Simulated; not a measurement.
All-electron atom: Rf+ in [Rn] 5f14 6d1 7s1 7d1 (not the ground configuration).

Method: scalar-relativistic Kohn-Sham, RPBE, spin-unpolarised, spherical densities, finite nucleus; Fermi nuclear charge, rms radius 5.95 fm (estimated from 0.836 A^(1/3) + 0.57 fm); computed with a radial shooting solver on a logarithmic mesh with Libxc functionals.

Energy parts (hartree):
total: -38461.3011
kinetic: 48105.0679
electron-nucleus: -99957.8906
Hartree: 13984.7696
exchange-correlation: -593.2480

Orbitals (lengths in bohr, moments of r in powers of bohr; r(max) is where P^2 peaks; r(90%) holds 90 % of the orbital's charge):
orbital  occ.  eigenvalue (hartree)  r(90%)    r(max)      <r>
1s          2             -5793.981  0.0211  0.006352  0.01124
2s          2             -1138.974  0.0742   0.03947  0.04712
2p          6             -897.5652  0.0752   0.03521  0.04576
3s          2             -298.8123   0.180    0.1129   0.1222
3p          6             -233.5702   0.194    0.1190   0.1295
3d         10             -187.4899   0.183   0.09804   0.1187
4s          2             -81.76507   0.374    0.2503   0.2615
4p          6             -60.57271   0.414    0.2739   0.2875
4d         10             -43.00587   0.437    0.2764   0.2969
4f         14             -25.70818   0.436    0.2350   0.2850
5s          2             -19.70372   0.739    0.5052   0.5254
5p          6             -12.82789   0.851    0.5696   0.5998
5d         10              -6.69264   0.997    0.6318   0.6881
6s          2              -3.29837    1.62     1.046    1.140
6p          6              -1.68468    2.09     1.280    1.447
5f         14              -1.10598    1.47    0.7413   0.9379
7s          1              -0.55688    4.18     2.574    2.910
6d          1              -0.46771    3.52     1.833    2.304
7p          0              -0.30450    6.04     3.537    4.111
7d          1              -0.13630    10.1     6.563    7.072
6f          0              -0.08489    12.0     7.218    8.198

The highest occupied level is 7d at -3.709 eV. The configuration is held as typed, so some empty levels lie below it. The electron density at the nucleus is 1.953e+07 e/bohr^3 (large components only).

Run time: the run behind this needed 0.21 s on one thread (processor not recorded).
